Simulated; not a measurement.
Values are calculated unless marked as measured or tabulated.
Cm5+, configuration [Hg] 5f(5/2: 6, 7/2: 0) 6p(1/2: 1, 3/2: 4) (not the ground configuration).

Level of theory: Dirac Kohn-Sham, PBE, spin-unpolarised, spherical densities, finite nucleus; Fermi nuclear charge, rms radius 5.8153 fm (a radial shooting solver on a logarithmic mesh with Libxc functionals).

Energy parts (eV):
| part | energy |
|---|---|
| total | -852635.68 |
| kinetic | 1068146.58 |
| electron-nucleus | -2217398.73 |
| Hartree | 310663.22 |
| exchange-correlation | -14046.76 |

Orbitals (lengths in bohr, moments of r in powers of bohr):
| orbital | occ. | eigenvalue (eV) | <1/r> | small-component weight |
|---|---|---|---|---|
| 1s1/2 | 2 | -128418.5 | 132.4 | 1.41e-01 |
| 2s1/2 | 2 | -24428.96 | 33.81 | 3.34e-02 |
| 2p1/2 | 2 | -23623.36 | 33.83 | 3.37e-02 |
| 2p3/2 | 4 | -18884.31 | 23.94 | 2.79e-02 |
| 3s1/2 | 2 | -6295.599 | 12.25 | 1.16e-02 |
| 3p1/2 | 2 | -5921.374 | 12.17 | 1.15e-02 |
| 3p3/2 | 4 | -4817.286 | 9.547 | 9.85e-03 |
| 3d3/2 | 4 | -4222.061 | 9.451 | 9.74e-03 |
| 3d5/2 | 6 | -4003.580 | 8.946 | 9.33e-03 |
| 4s1/2 | 2 | -1687.927 | 5.256 | 4.27e-03 |
| 4p1/2 | 2 | -1515.647 | 5.150 | 4.17e-03 |
| 4p3/2 | 4 | -1221.592 | 4.251 | 3.52e-03 |
| 4d3/2 | 4 | -947.0719 | 4.076 | 3.30e-03 |
| 4d5/2 | 6 | -893.7768 | 3.898 | 3.15e-03 |
| 4f5/2 | 6 | -532.3644 | 3.648 | 2.81e-03 |
| 4f7/2 | 8 | -517.9734 | 3.581 | 2.75e-03 |
| 5s1/2 | 2 | -427.6471 | 2.364 | 1.43e-03 |
| 5p1/2 | 2 | -358.3014 | 2.254 | 1.33e-03 |
| 5p3/2 | 4 | -284.9959 | 1.917 | 1.10e-03 |
| 5d3/2 | 4 | -182.7969 | 1.700 | 8.99e-04 |
| 5d5/2 | 6 | -171.7826 | 1.632 | 8.48e-04 |
| 6s1/2 | 2 | -108.6947 | 1.024 | 3.75e-04 |
| 6p1/2 | 1 | -87.0795 | 0.9272 | 3.14e-04 |
| 6p3/2 | 4 | -73.3436 | 0.7972 | 2.48e-04 |
| 5f5/2 | 6 | -61.3886 | 1.173 | 4.66e-04 |
| 5f7/2 | 0 | -59.8086 | 1.147 | 4.49e-04 |

The highest occupied level is 5f5/2 at -61.389 eV. Summed over all electrons, <r^2> = 42.37 bohr^2, which gives a Langevin (diamagnetic) susceptibility term of -33.6 x 10^-6 cm^3/mol.

The calculation behind this took 0.17 s of wall time on one thread (processor not recorded).
